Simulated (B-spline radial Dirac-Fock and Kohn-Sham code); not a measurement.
# Magnetic form factor of the 5f shell of Es¹⁶⁺

System: Es¹⁶⁺, [Xe] 4f14 5d10 5f3 6s2.

Model: Dirac-Fock densities. Program: a radial B-spline solver. ⟨j_K⟩ is the integral of the 5f radial density with the spherical Bessel function j_K(4πsr), s = sin θ/λ.

Hund's rules give S = 3/2, L = 6, J = 9/2 for 5f3, so g = 0.727, and the dipole approximation is F = ⟨j0⟩ + C₂⟨j2⟩ with C₂ = (2 − g)/g = 1.750.

```
s (Å⁻¹)     ⟨j0⟩     ⟨j2⟩    ⟨j4⟩    ⟨j6⟩  F (dipole)
      0   1.0000   0.0000  0.0000  0.0000      1.0000
   0.05   0.9849   0.0060  0.0000  0.0000      0.9954
    0.1   0.9407   0.0234  0.0002  0.0000      0.9817
   0.15   0.8711   0.0502  0.0010  0.0000      0.9589
    0.2   0.7813   0.0834  0.0030  0.0001      0.9272
   0.25   0.6779   0.1194  0.0067  0.0002      0.8869
    0.3   0.5679   0.1547  0.0127  0.0006      0.8386
   0.35   0.4578   0.1860  0.0211  0.0014      0.7832
    0.4   0.3533   0.2108  0.0319  0.0028      0.7223
   0.45   0.2589   0.2275  0.0446  0.0049      0.6572
    0.5   0.1776   0.2355  0.0585  0.0079      0.5897
    0.6   0.0586   0.2266  0.0867  0.0171      0.4552
    0.7  -0.0054   0.1928  0.1098  0.0299      0.3319
    0.8  -0.0276   0.1465  0.1233  0.0445      0.2289
    0.9  -0.0240   0.0994  0.1256  0.0587      0.1500
      1  -0.0085   0.0590  0.1181  0.0702      0.0948
    1.1   0.0096   0.0286  0.1036  0.0776      0.0596
    1.2   0.0249   0.0087  0.0854  0.0804      0.0400
    1.4   0.0404  -0.0065  0.0485  0.0740      0.0291
    1.6   0.0390  -0.0028  0.0207  0.0578      0.0341
```

Radial moments of the shell: ⟨r²⟩ = 0.8265, ⟨r⁴⟩ = 1.029, ⟨r⁶⟩ = 1.779 in powers of bohr.

Values without a named source are computed, but for edge energies of neutral atoms, which are taken from tables.
